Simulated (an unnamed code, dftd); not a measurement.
Reaction: BNH4 (SMILES BN) → BNH4+ (parent SMILES NB, doublet) + e-
Each species at its own B3LYP-D3(BJ)/def2-TZVP minimum (unnamed code).

Quantity: adiabatic ionisation energy (0 K, harmonic B3LYP-D3(BJ) zero-point energies), in eV. UHF or UKS for unpaired electrons; spin-orbit terms are left out. Cores are frozen in correlated methods. Rows without X2C or -DK are non-relativistic. CBS(X,Y): correlation extrapolated as X^-3, Hartree-Fock from the larger set. A bracket is a step between two methods taken in the basis named. The functionals are non-relativistic, so their misses hold any scalar relativity. 'core' is core correlation in cc-pwCVTZ, 'X2C' scalar relativity in cc-pVTZ-DK, both at CCSD(T). The spin of H4BN+ (parent SMILES BN, doublet) was assumed, and the state is the lowest solution found for it.

| level | program | adiabatic ionisation energy (eV) | difference against the last row |
|---|---|---|---|
| B3LYP-D4/def2-TZVPD | unnamed code + dftd4 | 10.39 | -0.20 |
| B3LYP/def2-TZVPD | unnamed code | 10.37 | -0.22 |
| CAM-B3LYP-D4/def2-TZVPD | unnamed code + dftd4 | 10.45 | -0.14 |
| CCSD/cc-pVDZ | unnamed code | 10.12 | -0.47 |
| CCSDT(Q)/cc-pVDZ | unnamed code | 10.17 | -0.42 |
| CCSDT(Q)/cc-pVTZ | unnamed code | 10.45 | -0.14 |
| CCSD(T)/CBS(cc-pVTZ,cc-pVQZ) + [CCSDT(Q) - CCSD(T)]/cc-pVDZ + core + X2C | unnamed code | 10.60 | 0.01 |
| CCSD(T)/CBS(cc-pVTZ,cc-pVQZ) + [CCSDT(Q) - CCSD(T)]/cc-pVTZ + core + X2C | unnamed code | 10.59 | 0.00 |
